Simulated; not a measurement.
C8H18O3S (`CCCCOS(=O)OCCCC`), relaxed with RKS PBE0-D4/def2-TZVP from a PBE-D4/def2-SVP geometry. The force threshold is 0.005 eV/Å; the program also tests the step.

Charge 0, multiplicity 1.

Start:

```xyz
30

C     2.759    3.107    0.210
C     1.813    2.029   -0.318
C     1.931    1.810   -1.829
C     0.982    0.753   -2.376
O    -0.367    1.206   -2.159
S    -1.566   -0.002   -2.282
O    -2.797    0.763   -1.976
O    -1.133   -0.930   -0.933
C    -1.367   -0.327    0.364
C    -1.979   -1.367    1.290
C    -1.091   -2.593    1.522
C    -1.729   -3.636    2.440
H     2.562    4.088   -0.272
H     3.821    2.850    0.011
H     2.650    3.247    1.305
H     0.761    2.299   -0.083
H     2.008    1.065    0.205
H     2.968    1.503   -2.093
H     1.744    2.768   -2.364
H     1.159    0.592   -3.464
H     1.142   -0.218   -1.853
H    -0.391    0.038    0.752
H    -2.046    0.545    0.242
H    -2.959   -1.681    0.868
H    -2.203   -0.867    2.259
H    -0.851   -3.048    0.537
H    -0.117   -2.260    1.948
H    -2.687   -4.010    2.020
H    -1.065   -4.512    2.589
H    -1.953   -3.212    3.442
```

```csv
step,energy (eV),largest force (eV/Å),largest move (Å)
1,-25551.7753,1.986,0.000
2,-25551.9899,1.164,0.048
3,-25552.0802,0.273,0.051
4,-25552.0843,0.069,0.015
5,-25552.0864,0.079,0.055
6,-25552.0873,0.033,0.027
7,-25552.0882,0.050,0.041
8,-25552.0893,0.079,0.076
9,-25552.0903,0.062,0.060
10,-25552.0912,0.072,0.061
11,-25552.0921,0.073,0.048
13,-25552.0938,0.073,0.045
15,-25552.0957,0.082,0.074
17,-25552.0977,0.062,0.096
19,-25552.0996,0.071,0.093
21,-25552.1015,0.061,0.080
23,-25552.1037,0.072,0.099
25,-25552.1056,0.088,0.112
27,-25552.1071,0.089,0.044
29,-25552.1082,0.019,0.052
31,-25552.1086,0.019,0.067
33,-25552.1091,0.028,0.071
35,-25552.1096,0.035,0.070
37,-25552.1101,0.037,0.065
39,-25552.1104,0.022,0.036
41,-25552.1104,0.012,0.002
42,-25552.1105,0.001,0.001
```

End:

```xyz
30

C     2.895    2.543    0.414
C     1.747    1.666   -0.052
C     1.851    1.302   -1.525
C     0.726    0.421   -2.008
O    -0.497    1.159   -1.893
S    -1.833    0.381   -2.403
O    -2.859    1.382   -2.244
O    -1.976   -0.699   -1.219
C    -2.303   -0.212    0.099
C    -2.160   -1.359    1.068
C    -0.737   -1.876    1.204
C    -0.619   -3.006    2.210
H     2.924    3.482   -0.146
H     3.858    2.045    0.272
H     2.803    2.793    1.473
H     0.795    2.176    0.123
H     1.719    0.745    0.542
H     2.792    0.772   -1.712
H     1.876    2.212   -2.134
H     0.877    0.126   -3.052
H     0.659   -0.488   -1.399
H    -1.625    0.607    0.354
H    -3.323    0.177    0.080
H    -2.826   -2.172    0.761
H    -2.522   -1.011    2.043
H    -0.384   -2.214    0.225
H    -0.082   -1.047    1.499
H    -1.244   -3.856    1.921
H     0.409   -3.364    2.293
H    -0.941   -2.686    3.205
```

Hardware: 11 threads of an AMD EPYC 7R13 on a shared host and a whole NVIDIA H100 80 GB. Wall time 64 s, peak host memory 1.3 GiB.
